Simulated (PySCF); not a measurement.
Cartesian coordinates in Å; atom numbers follow the order of the lines, from 1:
```xyz
21

C     3.5372    0.6125   -0.7101
O     2.8333   -0.5961   -0.5986
C     1.5205   -0.5629   -0.3305
C     0.8801   -1.8167   -0.2356
C    -0.4687   -1.8798    0.0406
C    -1.2300   -0.7108    0.2316
C    -2.6339   -0.6871    0.5253
C    -3.2849    0.4875    0.6921
C    -2.5931    1.7637    0.5772
O    -3.0789    2.8522    0.6983
O    -1.2377    1.6859    0.2984
C    -0.5726    0.5271    0.1300
C     0.7922    0.6132   -0.1485
H     3.1473    1.2360   -1.5328
H     4.5800    0.3484   -0.9249
H     3.4998    1.1930    0.2278
H     1.4802   -2.7151   -0.3855
H    -0.9658   -2.8502    0.1147
H    -3.1704   -1.6363    0.6122
H    -4.3502    0.5463    0.9156
H     1.2395    1.6036   -0.2141
```

Computational details: GIAO PBE0/pcSseg-1 shieldings, geometry from PBE0-D3(BJ)/def2-SVP, in PySCF 2.14 (relativity neglected, equivalent nuclei averaged, gas phase, a single conformation).

Scale: $^{13}$C (σ = 184.41 ppm) and $^{1}$H (σ = 31.27 ppm) vs TMS; $^{17}$O (σ = 334.56 ppm) vs H2O (reference shieldings calculated alike).

| atoms | nucleus | count | δ (ppm) |
| --- | --- | --- | --- |
| C12 | $^{13}$C | 1 | 162.7 |
| C4 | $^{13}$C | 1 | 118.2 |
| C13 | $^{13}$C | 1 | 100.8 |
| C7 | $^{13}$C | 1 | ? |
| H17 | $^{1}$H | 1 | 6.92 |
| O11 | $^{17}$O | 1 | 281.3 |
| O2 | $^{17}$O | 1 | 116.9 |
| C6 | $^{13}$C | 1 | ? |
| C1 | $^{13}$C | 1 | 54.6 |
| C8 | $^{13}$C | 1 | ? |
| H20 | $^{1}$H | 1 | 6.09 |
| C9 | $^{13}$C | 1 | 159.3 |
| C5 | $^{13}$C | 1 | 134.0 |
| H18 | $^{1}$H | 1 | ? |
| H21 | $^{1}$H | 1 | 6.60 |
| C3 | $^{13}$C | 1 | ? |
| O10 | $^{17}$O | 1 | 429.1 |
| H19 | $^{1}$H | 1 | 7.44 |
| H14/H15/H16 | $^{1}$H | 3 | ? |

Q: Fill in the missing shifts.

A: 
- C3: 167.8 ppm, aromatic carbon bearing oxygen; σ withdrawal by the attached heteroatom moves it downfield of the ring CH carbons
- C7: 148.4 ppm, unsaturated ring CH
- C8: 118.3 ppm, unsaturated ring CH
- C6: 114.8 ppm, ring-fusion aromatic carbon
- H18: 7.31 ppm, hydrogen on an aromatic CH; ring-current deshielding
- H14/H15/H16: 3.77 ppm, hydrogen on a methyl carbon bonded to O; its carbon carries O, hence the downfield position

Shifts are as computed. Against solution values, carbons near 30 ppm lie about +2 ppm off and those near 130 ppm about +5 ppm. Of 1211 compounds with measured shifts, 218 miss one by over three times the rms of a fit or turn the order of signals round; such compounds aren't used in these exercises. Unscaled 17O shifts of doubly bonded oxygen tend to come out too high, by tens of ppm or more. Experimental scales use liquid or dissolved standards, which lie at an offset from isolated H2O (liquid H2O: subtract about 36 ppm).

The PBE0/pcSseg-1 NMR shielding run behind this (21 atoms in its input) took 70 s of wall time on one thread of Intel Xeon Platinum 8488C, with a peak memory of 1.7 GiB. The host was shared, so the time is rough.
